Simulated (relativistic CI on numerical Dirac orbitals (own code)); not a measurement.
## Inner-shell lines of Re⁴⁰⁺

Calculated at this level of theory: Dirac-Coulomb-Breit CI, KLI orbitals optimised for each configuration, a model potential for QED, unscaled Slater integrals (own radial code, finite nucleus).

Configurations in the expansion (outside the closed core [Ne] 3s2 3d10): 3p⁶4s²4p⁵, 3p⁵4s²4p⁵4d, 3p⁵4s²4p⁵5s, 3p⁵4s²4p⁵5d, 3p⁵4s4p⁶5d, 3p⁵4s4p⁶5s, 3p⁶4s4p⁶. Levels of other configurations are missing.

The table holds the strongest lines. The upper levels have an inner-shell vacancy. Auger decay, open to those above the ionisation limit, is not computed, and radiative decays to configurations outside the model are missing too. Absolute energies can be off by a few tenths of a per cent, so close lines can change order. LS names give the leading component, which can be well under half, for lower levels too. Brackets number the levels in order of energy.

| λ (Å) | Upper | Lower | A (s⁻¹) | gA (s⁻¹) |
| --- | --- | --- | --- | --- |
| 5.25919 | 3p⁵4s²4p⁵4d ²D5/2 [18] | 3p⁶4s²4p⁵ ²P°3/2 [1] | 1.02e+13 | 6.10e+13 |
| 5.25278 | 3p⁵4s²4p⁵4d ²P3/2 [19] | 3p⁶4s²4p⁵ ²P°3/2 [1] | 1.28e+13 | 5.11e+13 |
| 5.24529 | 3p⁵4s²4p⁵4d ²D5/2 [21] | 3p⁶4s²4p⁵ ²P°3/2 [1] | 8.59e+13 | 5.15e+14 |
| 5.24222 | 3p⁵4s²4p⁵4d ²P1/2 [23] | 3p⁶4s²4p⁵ ²P°3/2 [1] | 5.48e+13 | 1.10e+14 |
| 5.23934 | 3p⁵4s²4p⁵4d ²D3/2 [40] | 3p⁶4s²4p⁵ ²P°1/2 [2] | 2.76e+13 | 1.10e+14 |
| 5.23924 | 3p⁵4s²4p⁵4d ²P1/2 [41] | 3p⁶4s²4p⁵ ²P°1/2 [2] | 8.87e+13 | 1.77e+14 |
| 5.23614 | 3p⁵4s²4p⁵4d ²P3/2 [26] | 3p⁶4s²4p⁵ ²P°3/2 [1] | 8.38e+13 | 3.35e+14 |
| 5.23613 | 3p⁵4s²4p⁵4d ²D3/2 [44] | 3p⁶4s²4p⁵ ²P°1/2 [2] | 6.57e+13 | 2.63e+14 |
| 5.20634 | 3p⁵4s²4p⁵4d ⁴P1/2 [28] | 3p⁶4s²4p⁵ ²P°3/2 [1] | 2.71e+13 | 5.43e+13 |
| 4.65333 | 3p⁵4s²4p⁵4d ⁴P1/2 [48] | 3p⁶4s²4p⁵ ²P°3/2 [1] | 3.70e+13 | 7.41e+13 |
| 4.64964 | 3p⁵4s²4p⁵4d ⁴F5/2 [50] | 3p⁶4s²4p⁵ ²P°3/2 [1] | 1.10e+13 | 6.62e+13 |
| 4.64621 | 3p⁵4s²4p⁵4d ²D3/2 [62] | 3p⁶4s²4p⁵ ²P°1/2 [2] | 4.34e+13 | 1.74e+14 |
| 4.64533 | 3p⁵4s²4p⁵4d ²D5/2 [51] | 3p⁶4s²4p⁵ ²P°3/2 [1] | 3.30e+13 | 1.98e+14 |
| 4.64511 | 3p⁵4s²4p⁵4d ²P3/2 [52] | 3p⁶4s²4p⁵ ²P°3/2 [1] | 4.04e+13 | 1.62e+14 |
| 4.61777 | 3p⁵4s²4p⁵4d ²P1/2 [66] | 3p⁶4s²4p⁵ ²P°1/2 [2] | 4.11e+13 | 8.21e+13 |
| 4.0212 | 3p⁵4s²4p⁵5d ²D5/2 [93] | 3p⁶4s²4p⁵ ²P°3/2 [1] | 9.06e+12 | 5.44e+13 |
| 4.01973 | 3p⁵4s²4p⁵5d ²S1/2 [94] | 3p⁶4s²4p⁵ ²P°3/2 [1] | 3.15e+13 | 6.29e+13 |
| 4.01971 | 3p⁵4s²4p⁵5d ²P3/2 [95] | 3p⁶4s²4p⁵ ²P°3/2 [1] | 1.64e+13 | 6.56e+13 |
| 4.01897 | 3p⁵4s²4p⁵5d ²D5/2 [96] | 3p⁶4s²4p⁵ ²P°3/2 [1] | 1.22e+13 | 7.34e+13 |
| 4.01745 | 3p⁵4s²4p⁵5d ²P3/2 [98] | 3p⁶4s²4p⁵ ²P°3/2 [1] | 1.65e+13 | 6.58e+13 |
| 4.01267 | 3p⁵4s4p⁶5d ²P°1/2 [139] | 3p⁶4s4p⁶ ²S1/2 [3] | 4.84e+13 | 9.68e+13 |
| 4.01265 | 3p⁵4s4p⁶5d ²P°3/2 [140] | 3p⁶4s4p⁶ ²S1/2 [3] | 2.64e+13 | 1.06e+14 |
| 4.01115 | 3p⁵4s²4p⁵5d ²D3/2 [119] | 3p⁶4s²4p⁵ ²P°1/2 [2] | 1.73e+13 | 6.94e+13 |
| 4.01033 | 3p⁵4s²4p⁵5d ²P1/2 [122] | 3p⁶4s²4p⁵ ²P°1/2 [2] | 5.12e+13 | 1.02e+14 |
| 4.01023 | 3p⁵4s²4p⁵5d ²D3/2 [123] | 3p⁶4s²4p⁵ ²P°1/2 [2] | 3.26e+13 | 1.31e+14 |
| 4.00923 | 3p⁵4s4p⁶5d ²P°3/2 [143] | 3p⁶4s4p⁶ ²S1/2 [3] | 2.33e+13 | 9.31e+13 |
| 4.00772 | 3p⁵4s²4p⁵5d ²D5/2 [104] | 3p⁶4s²4p⁵ ²P°3/2 [1] | 1.96e+13 | 1.17e+14 |
| 4.00587 | 3p⁵4s²4p⁵5d ²P3/2 [105] | 3p⁶4s²4p⁵ ²P°3/2 [1] | 1.40e+13 | 5.61e+13 |
| 3.64542 | 3p⁵4s²4p⁵5d ²D3/2 [167] | 3p⁶4s²4p⁵ ²P°1/2 [2] | 1.57e+13 | 6.29e+13 |
| 3.64435 | 3p⁵4s²4p⁵5d ²P1/2 [168] | 3p⁶4s²4p⁵ ²P°1/2 [2] | 2.47e+13 | 4.95e+13 |
| 3.64324 | 3p⁵4s²4p⁵5d ²D5/2 [150] | 3p⁶4s²4p⁵ ²P°3/2 [1] | 1.51e+13 | 9.04e+13 |
| 3.64064 | 3p⁵4s²4p⁵5d ²P3/2 [153] | 3p⁶4s²4p⁵ ²P°3/2 [1] | 2.34e+13 | 9.37e+13 |
| 3.64055 | 3p⁵4s²4p⁵5d ²F5/2 [154] | 3p⁶4s²4p⁵ ²P°3/2 [1] | 8.81e+12 | 5.28e+13 |
| 3.64033 | 3p⁵4s4p⁶5d ⁴D°1/2 [176] | 3p⁶4s4p⁶ ²S1/2 [3] | 2.41e+13 | 4.82e+13 |
| 3.64022 | 3p⁵4s4p⁶5d ²P°3/2 [177] | 3p⁶4s4p⁶ ²S1/2 [3] | 2.12e+13 | 8.49e+13 |

Run time: the calculation behind this took 0.52 s (wall time) on one thread (processor not recorded).
